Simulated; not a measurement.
# An elementary step

Start structure (C2H9NSi, closed shell), relaxed at PBE0-D4/def2-TZVP:

Si1  (-0.350, 1.539, 0.417)
H2  (0.922, 2.329, 0.441)
N3  (-0.179, -0.117, -0.005)
C4  (0.307, -1.081, 0.951)
C5  (0.013, -0.516, -1.378)
H6  (1.075, -0.630, -1.643)
H7  (-1.246, 2.177, -0.583)
H8  (-0.935, 1.604, 1.782)
H9  (1.394, -1.242, 0.878)
H10  (0.083, -0.756, 1.969)
H11  (-0.180, -2.052, 0.797)
H12  (-0.425, 0.221, -2.055)
H13  (-0.479, -1.477, -1.570)
(Å)

The step: C₂H₉NSi (CN(C)[SiH3]) → C₂H₇NSi ([CH2][N]([CH3])[SiH2]) + H₂; bonds formed: H2–H6; bonds broken: Si1–H2, C5–H6. Computed with an electronic-structure code (basis: def2-TZVPP and def2-QZVPP); correlated methods freeze the cores. Extrapolation: Hartree–Fock as exp(−7.88 √X), correlation as X^−2.97. Energies below are by CCSD(T) at an estimated basis limit (MP2 extrapolated from triple and quadruple zeta, plus CCSD(T) − MP2 in triple zeta).

**Question.** What are the electronic barrier and the energy of the step, from the start structure to the end structure? (Judge from chemistry; the value comes from the calculation.)

**Answer.** The calculation gives: Barrier 70.72 kcal/mol; step energy 62.11 kcal/mol (uphill); reverse barrier, their difference, 8.61 kcal/mol. Barrier and step energy count from the start structure, the reverse barrier from the end structure.

The saddle point: One imaginary mode of 549i cm⁻¹.
| pair | start (Å) | saddle (Å) | end (Å) |
| --- | --- | --- | --- |
| H2–H6 | 3.62 | 0.87 | 0.75 |
| Si1–H2 | 1.50 | 2.03 | 2.81 |
| C5–H6 | 1.10 | 1.84 | 2.95 |

Zero-point energy (harmonic, PBE0-D4): ZPE is 67.22 kcal/mol at the start and 62.98 kcal/mol at the saddle, so the barrier goes from 70.72 to 66.48 kcal/mol.

First-order rate constant out of the start structure at 298 K by transition-state theory, with harmonic vibrational free energies alone and no tunnelling: ΔA‡ = 67.00 kcal/mol, so k = (kB T/h) exp(−ΔA‡/kB T) ≈ 10^-36 s⁻¹ (an order of magnitude at best: rotation, the number of equivalent paths and anharmonicity are left out).

No T1 diagnostic of these runs exceeds 0.020. The restricted Hartree–Fock reference is unstable towards an unrestricted one at one or more of these structures.

Labels in which every atom is bracketed show which atoms are joined, not bond orders.

For scale, one of the runs: CCSD(T)/def2-TZVPP, 261 basis functions, launched by `dft run in.yaml --threads 4 --pin off --events-out ev --progress --plain --max-ram 9574MiB`. Hardware: 4 CPU threads of an Arm Neoverse V2, shared host. Wall time 110 s; peak host memory 6.2 GiB.
